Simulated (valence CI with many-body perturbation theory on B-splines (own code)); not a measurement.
Values are calculated unless marked as measured or tabulated.
## From CI to CI+MBPT in Fr⁴⁵⁺

Level of theory: valence CI with perturbative core correlation (CI+MBPT): six valence electrons over a frozen Dirac-Fock core [Kr], a basis of 7 s, 7 p, 8 d, 6 f, 4 g, 1 h functions for each j, with the one-electron correlation potential Σ1, the two-electron term Σ2, the three-electron term Σ3, Breit, model QED; selected CI, second order for the rest, scaled by the run's own slope (own B-spline code, finite nucleus).

No measured spectrum was set against this ion. As an estimate, large intervals hold to a few tenths of a per cent, small ones and those within an open d or f shell to about a per cent. Among the levels kept, up to 690 cm⁻¹ of a level comes from second order outside the variational space, and about a tenth of that is noise between levels of different J, which matters for small intervals. The list stops below the first excitations out of the core. Only levels of the ground parity were solved; by the run's estimate the other parity begins above the list, which can be wrong where configurations are misplaced.

Each rung adds one term. CI alone is the Dirac-Coulomb CI over the frozen core; QED comes last and gives the full result, which names the levels. Energies are above (4d3/2^4 4d5/2^2) J=4 on the same rung, in cm⁻¹.

Levels are named by their leading jj configuration (3d3/2^4 stands for four electrons in 3d with j = 3/2), which in mixed levels can hold well under half, so a name can repeat and another be missing. Letters in brackets count levels of one name in rising energy.

| Level | CI alone | Σ1 | Σ2 | Σ3 | Breit | QED | Full |
| --- | --- | --- | --- | --- | --- | --- | --- |
| (4d3/2^4 4d5/2^2) J=2 | 29075 | +3 | +90 | -1348 | +953 | +2 | 28774 |
| (4d3/2^4 4d5/2^2) J=0 | 99263 | +33 | +2768 | -2476 | +1730 | +31 | 101348 |
| (4d3/2^3 4d5/2^3) J=3 [a] | 308318 | +1192 | +2778 | +269 | -5274 | +845 | 308128 |
| (4d3/2^3 4d5/2^3) J=4 [a] | 315566 | +1178 | +1612 | +17 | -5752 | +829 | 313450 |
| (4d3/2^3 4d5/2^3) J=1 [a] | 326223 | +1189 | +3715 | -557 | -4526 | +846 | 326890 |
| (4d3/2^3 4d5/2^3) J=5 | 353012 | +1202 | -616 | -1006 | -7068 | +834 | 346357 |
| (4d3/2^3 4d5/2^3) J=6 | 357800 | +1216 | -1513 | -1084 | -8121 | +836 | 349133 |
| (4d3/2^3 4d5/2^3) J=2 [a] | 375671 | +1192 | +1158 | -2713 | -5339 | +835 | 370804 |
| (4d3/2^3 4d5/2^3) J=3 [b] | 382755 | +1206 | +518 | -1835 | -5912 | +839 | 377572 |
| (4d3/2^3 4d5/2^3) J=0 | 414686 | +1189 | -1023 | -2947 | -5178 | +824 | 407552 |
| (4d3/2^3 4d5/2^3) J=1 [b] | 433366 | +1218 | +109 | -3128 | -4304 | +847 | 428108 |
| (4d3/2^3 4d5/2^3) J=4 [b] | 439273 | +1232 | +4 | -3238 | -6184 | +850 | 431937 |
| (4d3/2^3 4d5/2^3) J=2 [b] | 438416 | +1240 | +823 | -2973 | -5256 | +862 | 433111 |
| (4d3/2^3 4d5/2^3) J=3 [c] | 444498 | +1210 | -668 | -3515 | -5292 | +835 | 437069 |
| (4d3/2^2 4d5/2^4) J=2 [a] | 640939 | +2360 | +6307 | -1063 | -10536 | +1678 | 639685 |
| (4d3/2^2 4d5/2^4) J=0 [a] | 650404 | +2346 | +7120 | -683 | -9993 | +1667 | 650861 |
| (4d3/2^2 4d5/2^4) J=4 [a] | 670986 | +2373 | +4114 | -1673 | -11921 | +1673 | 665554 |
| (4d3/2^2 4d5/2^4) J=3 [a] | 679606 | +2360 | +3719 | -1717 | -11157 | +1665 | 674476 |
| (4d3/2^2 4d5/2^4) J=5 | 692023 | +2399 | +2190 | -1723 | -12952 | +1679 | 683617 |
| (4d3/2^2 4d5/2^4) J=6 | 711033 | +2414 | +642 | -2433 | -14184 | +1678 | 699150 |
| (4d3/2^2 4d5/2^4) J=3 [b] | 714465 | +2403 | +2771 | -2749 | -11761 | +1684 | 706813 |
| (4d3/2^2 4d5/2^4) J=1 | 718209 | +2362 | +2832 | -3347 | -10651 | +1661 | 711067 |
| (4d3/2^2 4d5/2^4) J=4 [b] | 734468 | +2388 | +1584 | -2959 | -12610 | +1669 | 724540 |
| (4d3/2^2 4d5/2^4) J=2 [b] | 736665 | +2379 | +2438 | -4379 | -11499 | +1670 | 727275 |
| (4d3/2^2 4d5/2^4) J=2 [c] | 779398 | +2381 | +4641 | -4899 | -10726 | +1677 | 772471 |
| (4d3/2^2 4d5/2^4) J=4 [c] | 801015 | +2407 | +1529 | -4410 | -11758 | +1686 | 790469 |
| (4d3/2^2 4d5/2^4) J=2 [d] | 865656 | +2389 | +575 | -6381 | -10569 | +1666 | 853336 |
| (4d3/2^2 4d5/2^4) J=0 [b] | 932951 | +2402 | +1884 | -8137 | -9631 | +1679 | 921148 |
| (4d3/2 4d5/2^5) J=1 | 1001970 | +3531 | +10756 | -3129 | -16016 | +2517 | 999628 |
| (4d3/2 4d5/2^5) J=4 | 1059230 | +3561 | +7142 | -4109 | -18018 | +2516 | 1050320 |
| (4d3/2 4d5/2^5) J=2 | 1078480 | +3548 | +7146 | -5515 | -16869 | +2512 | 1069300 |

The middle columns are the shifts that each term adds.

**Question.** How does the ionisation energy move along the ladder, and which term matters most?

**Answer.** CI alone 2379.5, + Σ1 2382.2, + Σ2 2386.6, + Σ3 2386.6, + Breit 2385.5, + QED 2385.6 eV. The largest step is Σ2, 4.4 eV. NIST lists 2384 ± 4 eV (theoretical).

Run time: the run behind this took 19 min of wall time on one thread of Intel Xeon at 2.3 GHz. The host was shared, so the time is rough.
